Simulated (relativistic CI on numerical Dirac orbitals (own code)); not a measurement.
Sensitivity of the levels of Cf LXVIII to α and to the nuclear radius

Method of calculation: Dirac-Coulomb-Breit CI, separate exchange-only KLI orbitals for each configuration, derivatives by finite differences, unscaled Slater integrals, QED left out (own radial code, finite nucleus).

Configurations in the expansion (outside the closed core [Ar] 3d10): 4s2 4p, 4s2 4d, 4s 4p2, 4p3, 4s2 4f, 4s 4p 4d, 4s 4p 4f, 4p 4d2. Levels of other configurations are missing.

With x = (α/α₀)² − 1 an excitation energy changes as ω = ω₀ + qx; K = 2q/ω₀ is the relative enhancement. Terms are leading LS components, so labels can repeat. The field-shift factor is F = δν/δ⟨r²⟩ for the transition from the lowest level.

Lowest level 4s2 4p 2P°_1/2.

| Level | ω₀ (cm⁻¹) | q (cm⁻¹) | K | F (GHz/fm²) |
| --- | --- | --- | --- | --- |
| 4s 4p2 4P_1/2 | 1385447 | 422700 | 0.61 | -23400 |
| 4s2 4p 2P°_3/2 | 3607216 | 5.303e+06 | 2.94 | -4010 |
| 4s 4p2 4P_3/2 | 4807303 | 5.698e+06 | 2.37 | -27100 |
| 4s 4p2 2D_5/2 | 4921505 | 5.708e+06 | 2.32 | -27000 |
| 4s 4p2 2D_3/2 | 5073218 | 5.686e+06 | 2.24 | -26000 |
| 4s 4p2 2P_1/2 | 5098849 | 5.692e+06 | 2.23 | -27100 |
| 4s2 4d 2D_3/2 | 5669817 | 5.472e+06 | 1.93 | -5020 |
| 4s2 4d 2D_5/2 | 6361235 | 6.221e+06 | 1.96 | -3920 |
| 4p3 2P°_3/2 | 6423925 | 6.123e+06 | 1.91 | -48900 |
| 4s 4p 4d 4F°_3/2 | 6740099 | 5.85e+06 | 1.74 | -27400 |
| 4s 4p 4d 4F°_5/2 | 6847657 | 5.871e+06 | 1.71 | -27100 |
| 4s 4p 4d 4D°_1/2 | 7015502 | 5.881e+06 | 1.68 | -27100 |
| 4s 4p 4d 2P°_3/2 | 7047573 | 5.901e+06 | 1.67 | -27800 |
| 4s 4p 4d 4P°_5/2 | 7557076 | 6.608e+06 | 1.75 | -27000 |
| 4s 4p 4d 4F°_7/2 | 7642803 | 6.632e+06 | 1.74 | -26800 |
| 4s 4p 4d 2F°_5/2 | 7719428 | 6.634e+06 | 1.72 | -27100 |
| 4s 4p 4d 2P°_3/2 | 7740747 | 6.638e+06 | 1.72 | -27600 |
| 4s2 4f 2F°_5/2 | 8425029 | 6.233e+06 | 1.48 | -3710 |
| 4s 4p2 4P_5/2 | 8480366 | 1.099e+07 | 2.59 | -31000 |
| 4s2 4f 2F°_7/2 | 8654002 | 6.438e+06 | 1.49 | -3830 |
| 4s 4p2 2S_1/2 | 8701773 | 1.1e+07 | 2.53 | -31000 |
| 4s 4p2 2P_3/2 | 8743910 | 1.098e+07 | 2.51 | -30900 |
| 4s 4p 4f 4G_5/2 | 9610583 | 6.587e+06 | 1.37 | -26800 |

At this charge energies of transitions that change n are usually good to better than 1 %, and those within a shell (Δn = 0) to a few per cent.
